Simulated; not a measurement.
Reactions of `CC(C)C=O`.

Isolated molecules relaxed with PBE0-D4/def2-TZVP; ΔE leaves out vibrations. CCSD(T)/CBS is the MP2 limit (def2-TZVPP, def2-QZVPP) plus CCSD(T) − MP2 in def2-TZVPP, frozen cores. This one scheme is used for every species. DFT in def2-TZVPP. def2 core potentials past Kr. For In outer-core shells are correlated without core-valence functions, which leaves a few kJ/mol of doubt a bond. Each species was taken in one conformer, which may not be the lowest.

```json
{"reaction": "`CC(C)C=O` + `BN` → `BNC(C)C` + `C=O`", "B2PLYP (kJ/mol)": "54", "PBE-D4 (kJ/mol)": "55", "MP2/CBS(def2) (kJ/mol)": "54"}
{"reaction": "`CC(C)C=O` + `F[Si](F)(S)Cl` → `CS[Si](F)(F)Cl` + `CCC=O`", "B2PLYP (kJ/mol)": "14", "PBE-D4 (kJ/mol)": "11", "MP2/CBS(def2) (kJ/mol)": "16"}
{"reaction": "`CC(C)C=O` → `C[C@@H]1O[C@H]1C`", "B2PLYP (kJ/mol)": "79", "PBE-D4 (kJ/mol)": "67", "MP2/CBS(def2) (kJ/mol)": "72"}
{"reaction": "`CC(C)C=O` + `OCS[SiH3]` → `COCS[SiH3]` + `CCC=O`", "B2PLYP (kJ/mol)": "35", "PBE-D4 (kJ/mol)": "37", "MP2/CBS(def2) (kJ/mol)": "45"}
{"reaction": "`CC(C)C=O` → `CC1COC1`", "B2PLYP (kJ/mol)": "105", "PBE-D4 (kJ/mol)": "94", "MP2/CBS(def2) (kJ/mol)": "99"}
{"reaction": "`CC(C)C=O` + `FCS[SiH3]` → `C[SiH2]SCF` + `CCC=O`", "B2PLYP (kJ/mol)": "-44", "PBE-D4 (kJ/mol)": "-45", "MP2/CBS(def2) (kJ/mol)": "-43"}
{"reaction": "`CC(C)C=O` + `[NH2][InH][OH]` → `CC(C)[O][InH][NH2]` + `C=O`", "B2PLYP (kJ/mol)": "72", "PBE-D4 (kJ/mol)": "73", "MP2/CBS(def2) (kJ/mol)": "77"}
{"reaction": "`CC(C)C=O` + `BS` → `BSC=O` + propane", "B2PLYP (kJ/mol)": "-4", "PBE-D4 (kJ/mol)": "-12", "MP2/CBS(def2) (kJ/mol)": "-1"}
{"reaction": "`CC(C)C=O` + `NC([SiH3])S` → `CNC([SiH3])S` + `CCC=O`", "B2PLYP (kJ/mol)": "33", "PBE-D4 (kJ/mol)": "31", "MP2/CBS(def2) (kJ/mol)": "38"}
{"reaction": "`CC(C)C=O` → `C=CCCO`", "B2PLYP (kJ/mol)": "67", "PBE-D4 (kJ/mol)": "67", "MP2/CBS(def2) (kJ/mol)": "62"}
```

Give the CCSD(T)/CBS values in the same order. (An estimate is asked.)

Computed: 52, 17, 77, 41, 98, -42, 71, 2, 36, 59 kJ/mol.

Largest T1 diagnostic: 0.018, for `BSC=O`.

Wall-clock times of runs on species here (4 to 16 atoms): PBE-D4/def2-TZVPP single point (21 runs), 0.4 to 3.8 s each on 2 to 4 threads, plus one NVIDIA H100 GPU for one of the runs; CCSD(T)/def2-TZVPP single point (21 runs), 1 s to 16 min each on 2 to 4 threads, plus one NVIDIA H100 GPU for 2 of the runs. They ran on various AMD EPYC, Arm Neoverse and Intel Xeon processors (where recorded). Some hosts and some GPUs were shared, and the program was a development build.
